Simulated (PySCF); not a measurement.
Structure problem from calculated spectra and properties.

Formula: C6H13GaO.

| Item | Value |
| --- | --- |
| UV, strongest line | among the 10 lowest singlet transitions: S7 at 6.87 eV (180 nm, f = 0.096) [TDDFT PBE0/def2-SVPD] |
| 13C NMR | chemical shifts (computed TMS as zero) by class: 69.7 (1 C), 30.6 (2 C), 26.2 (1 C), 12.5 (2 C) ppm [GIAO PBE/pcSseg-1] |
| 1H NMR | chemical shifts (computed TMS as zero) by class: 4.43 (2 H), 1.67 (4 H), 1.35 (3 H), 0.38 (4 H) ppm [GIAO PBE/pcSseg-1] |
| Dipole | 1.20 D [PBE0/def2-SVPD] |
| UV, first state | lowest singlet excitation: 4.99 eV (249 nm, f = 0.000) [TDDFT PBE0/def2-SVPD] |
| Rotational structure | rotational constants A, B, C: 3.440, 0.943, 0.768 GHz [PBE0-D3(BJ)/def2-SVP] |
| NMR, other nuclei | isotropic shieldings of nuclei other than C and H, by class: 155 (1 O), 1122 (1 Ga) ppm [GIAO PBE/pcSseg-1] |
| Polarisability | 102.0 au [PBE0/def2-SVPD] |

Gas-phase values; electronic properties from PySCF, density fitting. Levels stand in brackets. Geometry: PBE0-D3(BJ)/def2-SVP, one conformer, isolated molecule. The calculation is non-relativistic and has no spin–orbit coupling, an omission that weighs most on gallium. NMR classes are plain means over equivalent atoms (diastereotopic ones count apart unless rotation or inversion swaps them), as if these changed places fast.

Task: What is the compound? Reason from the data.

Result: Numbering: `[CH3:1][CH2:2][O:3][Ga:4]1[CH2:5][CH2:6][CH2:7][CH2:8]1`. 6 carbons fall into 4 classes; from least to most shielded: chain sp3 carbon bound to oxygen [C2] (69.7 ppm), ring CH2 carbon [C6/C7] (30.6 ppm, 2 C), methyl carbon [C1] (26.2 ppm), ring CH2 carbon [C5/C8] (12.5 ppm, 2 C, up to 6.2 ppm apart in this geometry). Hydrogen classes from least to most shielded: 2 H on an sp3 carbon bound to oxygen, C2 (4.43 ppm), 4 H on 2 ring CH2 carbons, C6/C7 (1.67 ppm, a mean of values up to 1.3 ppm apart in this geometry), 3 H on a methyl carbon, C1 (1.35 ppm), 4 H on 2 ring CH2 carbons, C5/C8 (0.38 ppm, a mean of values up to 0.7 ppm apart in this geometry). The other shieldings belong to: 155 ppm, oxygen bonded to C and Ga [O3]; 1122 ppm, gallium bonded to 2 C and O [Ga4]. S1 is mainly HOMO→LUMO (weight 0.99); the largest Löwdin shares of the orbital it empties are 0.26 on a ring CH2 carbon, 0.22 on a ring CH2 carbon, 0.18 on the gallium bonded to 2 C and O and 0.08 on the oxygen bonded to C and Ga, of the orbital it fills 0.47 on the gallium bonded to 2 C and O, 0.15 on the oxygen bonded to C and Ga, 0.11 on a ring CH2 carbon and 0.10 on a ring CH2 carbon. The optimised geometry has point group C1 and is an asymmetric top. Structure: `C1C[CH2][Ga]([O]CC)[CH2]1`. The assignments are read from this structure; whether some other isomer fits the data as well wasn't checked. NMR values of atoms bound to Ga lack the spin–orbit term that these neighbours bring.

Wall times with 21 atoms in the input: PBE/pcSseg-1 NMR shielding, 62 s; PBE0-D3(BJ)/def2-SVP geometry optimisation, 3.3 min; TDDFT PBE0/def2-SVPD, 7.3 min. They ran on one thread of Arm Neoverse V1. The times give a sense of scale, and aren't a controlled comparison. The hosts were shared with other jobs.
